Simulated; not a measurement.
Reactions of `N[CH](F)[SnH3]`.

Program: an electronic-structure code. Geometries: PBE0-D4/def2-TZVP. ΔE: electronic, gas phase. CBS: MP2 limit from def2 TZ/QZ plus the TZ coupled-cluster correction, frozen cores. This one scheme is used for every species, atoms too. DFT in def2-TZVPP. Open shells (•) are unrestricted, without spin–orbit coupling. Spin–orbit coupling would lower the free atoms: a little for C, F; strongly for Sn. def2 core potentials past Kr. Bonds to I, Sn are less sure, by a few kJ/mol each and by 10 to 20 or more in all where they break to atoms, as the def2 sets lack core-valence functions. Each species was taken in one conformer, which may not be the lowest.

```tsv
reaction	CCSD(T)/CBS(def2) (kJ/mol)
`N[CH](F)[SnH3]` + `OCS` → `NC(F)OCS` + `[SnH4]`	?
`N[CH](F)[SnH3]` + H₂ → `N[CH2][SnH3]` + H–F	-77
`N[CH](F)[SnH3]` → C• + F• + 6 H• + N• + Sn•	?
`N[CH](F)[SnH3]` + fluoromethane → `FC[CH](F)[SnH3]` + NH₃	-18
`N[CH](F)[SnH3]` → `[CH3][SnH]([NH2])[F]`	-228
`N[CH](F)[SnH3]` + `CNBF` → `FBN[CH2][SnH3]` + `NCF`	-13
`N[CH](F)[SnH3]` + `OCO` → `OC[O][SnH3]` + `NCF`	-49
`N[CH](F)[SnH3]` + HI → `[SnH3][I]` + `NCF`	?
`N[CH](F)[SnH3]` + H₂ → `F[CH2][SnH3]` + NH₃	-54
`N[CH](F)[SnH3]` + `O[SiH2][SiH3]` → `[SiH3][SiH2][O][SnH3]` + `NCF`	-81
```

Fill in the missing values. (Best estimate.)

Computed: `N[CH](F)[SnH3]` + `OCS` → `NC(F)OCS` + `[SnH4]`: -10.9 kJ/mol; `N[CH](F)[SnH3]` → C• + F• + 6 H• + N• + Sn•: +3095.8 kJ/mol; `N[CH](F)[SnH3]` + HI → `[SnH3][I]` + `NCF`: -157.0 kJ/mol.

Largest T1 diagnostic: 0.014, for `[SiH3][SiH2][O][SnH3]`.

Wall times of runs on species here (2 to 12 atoms): PBE0-D4/def2-TZVPP single point (21 runs), 0.05 to 6.5 s each; PBE0-D4/def2-TZVP vibrational analysis (15 runs), 0.15 s to 3.5 min each. They ran on 2 to 4 threads of various AMD EPYC, Arm Neoverse and Intel Xeon processors (where recorded). Some hosts were shared with other jobs. The program was a development build.
